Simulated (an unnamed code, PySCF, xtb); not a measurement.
Energy difference 18 R1 → P1 + 24 P2, each structure at its B3LYP-D3(BJ)/def2-SVP stationary point, reached from a drawn start (curvature not checked).
P1: C12H12 (SMILES C12C3C4C1C1C4C4C5C3C2C5C14), charge 0, multiplicity 1.
R1, C2H6 (SMILES CC) (charge 0, multiplicity 1):
```xyz
8

C      0.000     0.000     0.764
C      0.000     0.000    -0.764
H      0.000     1.025     1.168
H     -0.888    -0.513     1.168
H      0.888    -0.513     1.168
H      0.000    -1.025    -1.168
H     -0.888     0.513    -1.168
H      0.888     0.513    -1.168
```
P2, CH4 (SMILES C) (charge 0, multiplicity 1, Z-matrix in Å and degrees):
```
C
H 1 1.0993
H 1 1.0993 2 109.47
H 1 1.0993 2 109.47 3 -120.00
H 1 1.0993 2 109.47 3 120.00
```

P less R. No zero-point or thermal terms.

Correlated levels freeze the cores. CBS: X⁻³ extrapolation of the correlation energy, Hartree–Fock from the larger set.

Codes used: unnamed code (Gaussian basis) for Hartree–Fock, density functionals and correlated methods; PySCF for the D3/D4 terms; xtb for the GFN methods. All values are computed, each at the level named.

Task: Predict the reaction energy from MP2/CBS(cc-pVTZ, cc-pVQZ) + ΔCCSD(T)/cc-pVDZ.

Result: 490 kJ/mol

Task: Give the reaction energy at the level GFN1-xTB.

Result: 314 kJ/mol

Task: Predict the reaction energy from r2SCAN-D4/def2-TZVPP.

Result: 519 kJ/mol

The unnamed code is a program for electronic structure.
